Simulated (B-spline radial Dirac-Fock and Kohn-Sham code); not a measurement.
# Core and valence levels of Bk⁺

System: the Bk⁺ ion, configuration [Rn] 5f7 6d2 7s1 (an excited configuration); nuclear rms radius 5.8153 fm (A = 247).

The computed values come from an atomic code on a B-spline grid: multi-electron Dirac-Fock with separately optimised hole states, Breit and Lamb-shift corrections added in first order. The model has no electron correlation. Energies are counted from the vacuum level. Subshells whose hole state is unreliable or did not converge are left out.

All terms are in eV, carry their sign (relaxation lowers the binding energy) and add up to the binding energy; ⟨r⟩ is the mean radius of the orbital in the initial state.

```
  subshell  −ε (Koopmans)  relaxation    Gaunt  retardation  self-energy  vacuum polarisation  binding energy  ⟨r⟩ (bohr)
    K (1s)       132571.4     -111.43  -640.74        62.35      -424.88               115.01        131571.7       0.013
   L1 (2s)        25483.7      -67.37   -80.18         6.37       -72.11                19.00         25289.4       0.052
L2 (2p1/2)        24594.8      -73.61  -134.55        12.24        -8.30                 2.71         24393.3       0.042
L3 (2p3/2)        19593.5      -66.39   -82.71        20.32        -6.71                -0.55         19457.4       0.053
   M1 (3s)         6644.3      -39.20   -16.24         1.32       -16.95                 4.49          6577.7       0.136
M2 (3p1/2)         6239.0      -40.95   -27.08         1.97        -2.40                 0.71          6171.2       0.127
M3 (3p3/2)         5059.7      -36.95   -16.12         4.18        -1.82                -0.17          5008.8       0.147
M4 (3d3/2)         4429.7      -40.90   -12.04         1.20         1.03                -0.19          4378.8       0.126
M5 (3d5/2)         4199.7      -39.62    -8.48         1.31         0.45                -0.18          4153.1       0.132
   N1 (4s)         1805.1      -19.53    -3.83         0.31        -4.60                 1.23          1778.7       0.293
N2 (4p1/2)         1618.1      -19.76    -6.49         0.44        -0.56                 0.18          1591.9       0.291
N3 (4p3/2)         1298.7      -17.66    -3.46         1.02        -0.41                -0.06          1278.1       0.328
N4 (4d3/2)         1002.8      -18.06    -2.04         0.17         0.32                -0.06           983.1       0.322
N5 (4d5/2)          944.8      -17.46    -1.17         0.20         0.17                -0.06           926.5       0.333
N6 (4f5/2)          554.6      -18.55     0.01        -0.11         0.29                -0.05           536.2       0.318
N7 (4f7/2)          539.1      -18.22     0.41        -0.10         0.23                -0.05           521.3       0.324
   O1 (5s)          438.9       -8.93    -0.86         0.06        -1.18                 0.32           428.3       0.605
O2 (5p1/2)          361.0       -8.59    -1.44         0.08        -0.11                 0.04           351.0       0.626
O3 (5p3/2)          281.0       -7.44    -0.67         0.23        -0.07                -0.02           273.1       0.702
O4 (5d3/2)          163.7       -6.64    -0.24         0.01         0.10                -0.02           156.9       0.773
O5 (5d5/2)          151.4       -6.30    -0.06         0.02         0.06                -0.02           145.1       0.800
 O6,7 (5f)          25.89       -3.95     0.16        -0.03         0.05                -0.01           22.11       1.136
P2 (6p1/2)          53.70       -2.25    -0.23         0.01        -0.01                 0.01           51.23       1.458
P3 (6p3/2)          39.12       -1.64    -0.08         0.03         0.00                -0.01           37.43       1.693
 P4,5 (6d)          12.31       -0.55     0.01         0.00         0.01                 0.00           11.78       2.673
   Q1 (7s)          12.62       -0.18    -0.01         0.00        -0.03                 0.01           12.41       3.542
```

For the deepest level, K (1s), the Breit terms make up -0.440 % of the binding energy, QED -0.236 % and orbital relaxation -0.085 %.

Spin-orbit splittings: 2p 4935.9 eV, 3p 1162.4 eV, 3d 225.7 eV, 4p 313.8 eV, 4d 56.60 eV, 4f 14.89 eV, 5p 77.91 eV, 5d 11.82 eV.
